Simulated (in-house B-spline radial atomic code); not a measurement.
# Binding energies in the rutherfordium ion Rf⁺

NIST's tabulated ground configuration is [Rn] 5f14 6d1 7s2; each binding energy is the energy of the ion with one electron taken from that subshell, relaxed, less that of the parent. Level of theory: Dirac-Kohn-Sham B3LYP, spherical fractional occupations, Fermi nucleus of rms radius 5.95324 fm; calculated with a radial B-spline atomic code at the basis-set limit. Energies include first-order Breit, QED and recoil terms.

Caution: exact exchange at fractional occupations of open shells leaves self-interaction of up to several eV.

```csv
subshell,X-ray name,binding energy (eV),-ε (eV),relaxation (eV)
1s,K,157160,157319.2,-861.8
2s,L1,30907.6,30914.5,-161.2
2p1/2,L2,30040.6,29990.2,-219.3
2p3/2,L3,22875.1,22796.8,-163.0
3s,M1,8131.5,8123.6,-45.0
3p1/2,M2,7700,7687.2,-50.1
3p3/2,M3,6000.4,5974.9,-43.6
3d3/2,M4,5333.6,5292.8,-54.0
3d5/2,M5,5018.3,4975.1,-52.2
4s,N1,2238.1,2229.5,-18.2
4p1/2,N2,2031.7,2022.5,-18.5
4p3/2,N3,1562.3,1548.6,-17.6
4d3/2,N4,1239.6,1223.8,-18.1
4d5/2,N5,1158.5,1141.7,-18.1
4f5/2,N6,733.5,713.9,-19.7
4f7/2,N7,710.7,690.6,-19.7
5s,O1,544.7,538.2,-9.0
5p1/2,O2,456.4,449.8,-8.9
5p3/2,O3,331.1,322.9,-9.0
5d3/2,O4,201.8,193.6,-8.6
5d5/2,O5,183.5,174.9,-8.7
6s,P1,93.87,88.23,-6.11
6p1/2,P2,65.57,60.13,-5.79
6p3/2,P3,44.6,39.12,-5.55
5f5/2,-,37.22,29.55,-7.50
5f7/2,-,34.25,26.51,-7.51
7s,-,16.28,13.16,-3.16
6d,-,12.97,8.78,-4.16
```

Relaxation = -ε minus the binding energy without Breit, QED and recoil terms. With a density functional, K lines can miss by some tenths of a per cent, more in light atoms.

Emission lines follow as differences of binding energies, with λ = 12398.42 eV·Å / E:

```tsv
line	holes	energy (eV)	wavelength (Å)
K-L3	1s → 2p3/2	134285.4	0.092329
K-L2	1s → 2p1/2	127119.9	0.097533
K-M3	1s → 3p3/2	151160.1	0.082022
L3-M5	2p3/2 → 3d5/2	17856.8	0.69432
L2-M4	2p1/2 → 3d3/2	24707.0	0.50182
L1-M3	2s → 3p3/2	24907.2	0.49778
L3-M1	2p3/2 → 3s	14743.6	0.84094
L2-N4	2p1/2 → 4d3/2	28801.0	0.43049
M5-N7	3d5/2 → 4f7/2	4307.6	2.8783
M4-N6	3d3/2 → 4f5/2	4600.1	2.6953
```

(1) What screening constant σ does Moseley's law, E = (3/4)·13.6057 eV·(Z - σ)², need for K-L3?

Moseley's non-relativistic formula needs a falling, then negative, screening constant for heavy elements, because relativity binds the 1s electron more strongly than the formula allows.

(2) What does it cost to remove both a 4d5/2 and a 5d3/2 electron?

(3) What does it cost to remove both a 3p3/2 and a 4p3/2 electron?

(4) What does it cost to remove both a 4s and a 5p1/2 electron?

Answers

(1) σ = -10.72.

(2) 1383.1 eV, which is 22.8 eV more than the two single binding energies together.

(3) 7612.5 eV, which is 49.8 eV more than the two single binding energies together.

(4) 2721.4 eV, which is 26.9 eV more than the two single binding energies together.

Run times: 42 timed runs behind this took 1.9 to 2.6 s of wall time each (median 2.1 s), on one thread (processor not recorded).
